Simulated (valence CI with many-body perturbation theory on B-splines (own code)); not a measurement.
# Bk⁸³⁺ in three bases

Calculated by configuration interaction combined with many-body perturbation theory (CI+MBPT): four valence electrons over a frozen Dirac-Fock core [Ne], radial functions for each j: 9 s, 9 p, 8 d, 6 f, 3 g, 1 h, with the one-electron correlation potential Σ1, the two-electron term Σ2, the three-electron term Σ3, Breit, model QED; selected CI, second order for the rest, scaled by the run's own slope (own B-spline code, finite nucleus).

The last digits are not significant, and no measured levels were compared; by estimate large intervals hold to a few tenths of a per cent, small ones and those within an open d or f shell to about a per cent.

The reference run has the lowest level (3s^2 3p1/2^2) J=0 and an ionisation energy of 13093.5 eV. Its largest variational space holds 19999 state functions.

Levels are named by their leading jj configuration (3d3/2^4 stands for four electrons in 3d with j = 3/2), which in mixed levels can hold well under half, so a name can repeat and another be missing.

Changed runs:
A. basis 6 s, 6 p, 5 d, 3 f, 1 g
B. basis 5 s, 5 p, 4 d, 2 f

Excitation energies of the reference run in cm⁻¹, and shifts in cm⁻¹:

| Level | Reference | A | B |
| --- | --- | --- | --- |
| (3s^2 3p1/2 3p3/2) J=1 | 10929100 | -89 | -374 |
| (3s^2 3p1/2 3p3/2) J=2 | 11025500 | +53 | +76 |
| (3s 3p1/2^2 3p3/2) J=2 | 13098600 | -114 | -442 |
| (3s 3p1/2^2 3p3/2) J=1 | 13354300 | -22 | -123 |
| (3s^2 3p1/2 3d3/2) J=2 | 13432500 | +139 | +239 |
| (3s^2 3p1/2 3d3/2) J=1 | 14023000 | +383 | +1291 |
| (3s 3p1/2^2 3d3/2) J=1 | 15657700 | +29 | -49 |
| (3s 3p1/2^2 3d3/2) J=2 | 15747600 | +149 | +386 |
| (3s^2 3p1/2 3d5/2) J=2 | 15946400 | +195 | +481 |
| (3s^2 3p1/2 3d5/2) J=3 | 15974500 | +345 | +959 |
| (3s 3p1/2^2 3d5/2) J=3 | 18120200 | +161 | +284 |
| (3s 3p1/2^2 3d5/2) J=2 | 18286800 | +342 | +1022 |
| Ionisation energy (eV) | 13093.5 | -0.028 | -0.13 |

Run times: 3 timed runs behind this took 10 to 31 s of wall time each, on one thread of Arm Neoverse V1. The hosts were shared with other jobs.
